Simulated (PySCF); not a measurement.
Vertical excitations of a molecule C2H3BF2O from PySCF 2.14.0 with TDDFT-B3LYP/def2-SVPD, as energy in eV (oscillator strength): 3.03 (0.000), 6.42 (0.007), 6.89 (0.008), 6.94 (0.001), 7.34 (0.064), 7.60 (0.105), 7.95 (0.000), 8.10 (0.039), 8.41 (0.000), 8.46 (0.000). Lowest triplet (TDA): 2.35 eV. Coordinates come from a ωB97X-D3(BJ)/def2-SVP optimisation. The values are those of a single conformer.

Problem. Which structure fits?
A. FB1OC[C@H]1F
B. OB(F)/C=C/F
C. C=C(F)B(O)F
D. CC(=O)B(F)F

Solution. D, CC(=O)B(F)F
